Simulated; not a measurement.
Question: Charge is removed step by step from the 5p level of Gd2+, starting from [Xe] 4f7 5d1. Calculated with a radial shooting solver on a logarithmic mesh with Libxc functionals: non-relativistic Kohn-Sham, r2SCAN, spin-unpolarised, spherical densities, point nucleus; meta-GGA in the generalised Kohn-Sham scheme; relativity is left out, which matters for an element this heavy. At the starting occupation the eigenvalue is -40.478 eV. Estimate the energy to remove one whole electron from this level, the eigenvalue at the end, and how far E(n) bends from a straight line.

Answer: Delta-SCF 46.718 eV; final eigenvalue -53.096 eV; the deviation from the straight line is -1.578 eV at 0.5 electron removed, the largest on the grid computed. Slater's transition state (half an electron removed) gives 46.684 eV. Integrating minus the eigenvalue over the occupation (Janak's theorem) gives 46.718 eV. The mean slope of the eigenvalue, de/dn, is 12.6 eV per electron.

Time and hardware: 11 timed runs behind this took 0.12 s of wall time each, on one thread (processor not recorded).
